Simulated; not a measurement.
Es III, 97 electrons, occupied as [Rn] 5f11. Method: scalar-relativistic Kohn-Sham, LDA (Slater exchange, Perdew-Wang correlation), spin-polarised, spherical densities, finite nucleus; open shells are filled with parallel spins first (spin-orbit coupling, left out, can overturn this in heavy ions); Fermi nuclear charge, rms radius 5.85 fm (estimated from 0.836 A^(1/3) + 0.57 fm); hard spherical wall at 7 bohr; computed with a radial shooting solver on a logarithmic mesh with Libxc functionals.

Normalised radial functions P(r) = r R(r), r in bohr:

```
   r/bohr * 6s up, o 5f up, + 7s down (the largest magnitude, 1.07, reaches the edge; | marks zero, & curves that meet)
 0.002669                             o+ *
 0.003107                             o+  *
 0.003617                             o+  *
 0.004211                             o+  *
 0.004902                             o+  *
 0.005707                             o+  *
 0.006644                             o+ *
 0.007734                             o+ *
 0.008932                             o+*
   0.0104                             o+*
  0.01211                             &*
  0.01409                             &
  0.01641                           *+o
   0.0191                          * +o
  0.02224                         *  +o
  0.02588                        *  + o
  0.03013                        *  + o
  0.03508                        *  + o
  0.04084                         * + |o
  0.04754                          * +|o
  0.05535                             &o
  0.06392                             |+&
  0.07442                             | +o *
  0.08663                             |  +o  *
   0.1009                             |  +  o *
   0.1174                             | +   * o
   0.1367                             |+*       o
   0.1591                          * +|           o
   0.1852                     *    +  |            o
   0.2157                   *     +   |            o
   0.2511                    *     +  |           o
   0.2923                         *  +|        o
   0.3402                             | + &
   0.3961                           o |   +      *
   0.4574                    o        |    +         *
   0.5325              o              |    +       *
     0.62        o                    | +   *
   0.7217     o                  * +  |
   0.8402    o        *         +     |
   0.9782    o*               +       |
    1.139  *    o             +       |
    1.326    *     o             +    |
    1.543        *     o              |+
    1.797              *  o           |     +
    2.092                    &        |           +
    2.435                       o*    |              +
    2.812                         o*  |                +
    3.274                          o *|               +
    3.811                           o *            +
    4.437                            o*         +
    5.165                             &     +
    6.013                             &  +
        7                             &
```

6s up: eigenvalue -73.564 eV, 5 radial nodes at r = 0.0134, 0.0561, 0.145, 0.316, 0.675 bohr, <r> = 1.27 bohr, 90 % of the charge inside 1.81 bohr. 5f up: eigenvalue -20.011 eV, 1 radial node at r = 0.377 bohr, <r> = 1.14 bohr, 90 % of the charge inside 1.83 bohr. 7s down (empty): eigenvalue -15.434 eV, 6 radial nodes at r = 0.0134, 0.0561, 0.144, 0.314, 0.657, 1.52 bohr, <r> = 3.15 bohr, 90 % of the charge inside 4.45 bohr.

The calculation behind this took 0.44 s on one thread (processor not recorded).
